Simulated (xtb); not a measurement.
Someone meant to run GFN2-xTB with ALPB(water) in xtb 6.7.1 on AlCl$_{2}$ (SMILES [Cl][Al][Cl]), doublet, at a GFN2-xTB geometry (such geometries of metal compounds can be far from the true shape) (the spin is typed, not shown lowest).

The xtb input:
```
$ xtb mol.xyz --gfn 2 --chrg 0 --uhf 1 --alpb water --json

# file mol.xyz
3

Al    0.42790656   -0.01574826    0.46996358
CI    1.19006944    0.33144322   -1.40132717
Cl   -1.51729210   -0.31940043    1.04194326
```

It wrote (shortened):

```
########################################################################
[ERROR] Program stopped due to fatal error
-2- reading geometry input 'mol.xyz' failed
-1- Error: Cannot map symbol to atomic number
 --> mol.xyz:4:1-2
  |
4 | CI    1.19006944    0.33144322   -1.40132717
  | ^^ unknown element
  |
########################################################################
```

Question: Why isn't this the intended calculation, and what should change?

Answer: The element symbol of atom 2 was typed as CI. The program stops before any SCF cycle: `-1- Error: Cannot map symbol to atomic number`. Mend: type Cl.
```diff
-CI    1.19006944    0.33144322   -1.40132717
+Cl     1.19006944     0.33144322    -1.40132717
```
The mended run converges to -10.25672 Eh.
